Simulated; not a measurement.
Consider the substitution at a C–O bond: `C[O][GeH]([OH])[Cl]` + `N[SiH](O)F` → `CO[SiH](N)F` + `[OH][GeH]([OH])[Cl]`.

Calculated with an electronic-structure code (gas phase, PBE0-D4/def2-TZVP geometries, no zero-point term in ΔE). CCSD(T)/CBS adds triple-zeta CCSD(T) − MP2 to the extrapolated MP2 energy (def2 sets, frozen cores). This one scheme is used for every species. DFT in def2-TZVPP. For Ge outer-core shells are correlated without core-valence functions, which leaves a few kJ/mol of doubt a bond. Scalar relativity is left out up to krypton. One conformer a species, not always the lowest.

| level | ΔE (kJ/mol) | difference from CCSD(T)/CBS |
| --- | --- | --- |
| B97M-V | 1.1 | -0.8 |
| r2SCAN0-D4 | 0.2 | -1.7 |
| ωB97M-V | -0.3 | -2.2 |
| B2PLYP | 0.4 | -1.5 |
| PBE | 0.1 | -1.8 |
| revPBE | -0.3 | -2.2 |
| PBE0 | -0.5 | -2.4 |
| BHLYP | -1.6 | -3.5 |
| HF/def2-SVP | -2.5 | -4.4 |
| CCSD(T)/def2-SVP | 0.9 | -1.0 |
| HF/def2-TZVPP | -2.2 | -4.1 |
| CCSD/def2-TZVPP | 1.6 | -0.3 |
| CCSD(T)/def2-TZVPP | 2.4 | 0.5 |
| HF/CBS(def2) | -2.6 | -4.5 |
| MP2/CBS(def2) | 2.4 | 0.5 |
| CCSD/CBS(def2) | 1.1 | -0.8 |
| CCSD(T)/CBS | 1.9 | 0 |

Question: What do rigid-rotor, harmonic-oscillator terms from PBE0-D4/def2-TZVP frequencies (298.15 K, 1 bar) make of the CCSD(T)/CBS value? (Estimate.)

Answer: The calculation gave: ΔZPE = -1.0 kJ/mol, ΔH = +2.0 kJ/mol, ΔS = 10 J/(mol·K), ΔG = -1.1 kJ/mol.

Largest T1 diagnostic among the species: 0.011.

In def2-TZVPP, CCSD(T) changes the Hartree–Fock value by +4.7 kJ/mol (the triples alone add +0.8 kJ/mol) and MP2 changes it by +5.2 kJ/mol. Leaving LDA and LC-ωPBE aside and taking each functional with its dispersion term where it has one, the values, not all of them listed here, spread over 2.0 kJ/mol, from CAM-B3LYP-D4 to B97M-V.

CCSD(T)/CBS has its own doubt, a few kJ/mol and more with outer-core shells, so smaller differences from it don't rank the levels.

Wall-clock times of runs on species here (7 to 11 atoms): LC-wPBE/def2-TZVPP single point (2 runs), 2 to 3.1 s each on 2 threads; B3LYP-D4/def2-TZVPP single point (4 runs), 2.6 to 6 s each on 2 to 4 threads; wB97M-V/def2-TZVPP single point (4 runs), 6 to 14 s each on 2 to 4 threads; PBE0-D4/def2-TZVP vibrational analysis (4 runs), 80 s to 3.1 min each on 2 to 4 threads. They ran on AMD EPYC 7R13 or Intel Xeon Platinum 8259CL (where recorded). Some hosts were shared, and the program was a development build.
